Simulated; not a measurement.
Cf18+, configuration [Hg]. Method: scalar-relativistic Kohn-Sham, PBE, spin-polarised, spherical densities, finite nucleus; Fermi nuclear charge, rms radius 5.84 fm (estimated from 0.836 A^(1/3) + 0.57 fm); computed with a radial shooting solver on a logarithmic mesh with Libxc functionals.

Normalised radial functions P(r) = r R(r), r in bohr:

```
   r/bohr * 5s, o 6s (the largest magnitude, 1.61, reaches the edge; | marks zero, & curves that meet)
 0.002365                             |  o *
 0.003613                             |  o *
 0.005477                             |  o *
 0.008303                             | o *
  0.01259                             o*
  0.01908                         * o |
  0.02916                     *   o   |
   0.0442                       *  o  |
    0.067                             |  o*
   0.1016                             |     o    *
    0.154                           *o|
   0.2334             *      o        |
   0.3566                             |    &
   0.5406                             |          o               *
   0.8195                o            |              *
    1.242           o                 | *
    1.883                         o   *
    2.877                             &
```

5s: eigenvalue -766.50 eV, 4 radial nodes at r = 0.0137, 0.0573, 0.149, 0.335 bohr, <r> = 0.580 bohr, 90 % of the charge inside 0.814 bohr. 6s: eigenvalue -364.32 eV, 5 radial nodes at r = 0.0137, 0.0570, 0.147, 0.319, 0.667 bohr, <r> = 1.08 bohr, 90 % of the charge inside 1.49 bohr.

Run time: the run behind this needed 0.31 s of wall time on one thread (processor not recorded).
